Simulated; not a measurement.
Reactions of CH7AsOSi, SMILES `OC[SiH2][AsH2]`.

Gas-phase electronic energies from the program, PBE0-D4/def2-TZVP geometries. CCSD(T)/CBS adds triple-zeta CCSD(T) − MP2 to the extrapolated MP2 energy (def2 sets, frozen cores). This one scheme is used for every species. Functionals use def2-TZVPP. For As, Br, Ge, Se outer-core shells are correlated without core-valence functions, which leaves a few kJ/mol of doubt a bond. Scalar relativity is left out up to krypton. One conformer a species, not always the lowest.

| reaction | PBE-D4 (kJ/mol) | ωB97X-V (kJ/mol) |
| --- | --- | --- |
| `OC[SiH2][AsH2]` + HBr → `OC[SiH2]Br` + `[AsH3]` | -62 | -69 |
| `OC[SiH2][AsH2]` + CH₄ → `C[SiH2][AsH2]` + CH₃OH | -6 | -8 |
| `OC[SiH2][AsH2]` + HCl → `OC[SiH2]Cl` + `[AsH3]` | -63 | -72 |
| `OC[SiH2][AsH2]` + H₂ → `C[SiH2][AsH2]` + H₂O | -126 | -128 |
| `OC[SiH2][AsH2]` → `OC[AsH2]` + `[SiH2]` | 294 | 297 |
| `OC[SiH2][AsH2]` + H₂O → `O[SiH2][AsH2]` + CH₃OH | -87 | -98 |
| `OC[SiH2][AsH2]` + H–F → `OC[SiH2]F` + `[AsH3]` | -87 | -106 |
| `OC[SiH2][AsH2]` + `[NH2][GeH3]` → `OC[NH][GeH3]` + `[SiH3][AsH2]` | 24 | 21 |
| `OC[SiH2][AsH2]` + H₂Se → `OC[SiH2][SeH]` + `[AsH3]` | -26 | -30 |
| `OC[SiH2][AsH2]` + `F[SiH]1CO1` → `OC[SiH2]F` + `[AsH2][SiH]1CO1` | 5 | 10 |

Q: Give the CCSD(T)/CBS values in the same order. (Estimate.)

A: Computed: -68, -9, -67, -137, 288, -95, -97, 25, -30, 9 kJ/mol.

Largest T1 diagnostic: 0.014, for `[SiH2]`.

Wall-clock times of runs on species here (2 to 11 atoms): PBE0-D4/def2-TZVPP single point (23 runs), 0.05 to 4 s each; PBE0-D4/def2-TZVP vibrational analysis (21 runs), 0.15 s to 4.2 min each. They ran on 2 to 4 threads of various AMD EPYC, Arm Neoverse and Intel Xeon processors (where recorded). Some hosts were shared, so the times are rough. The program was a development build.
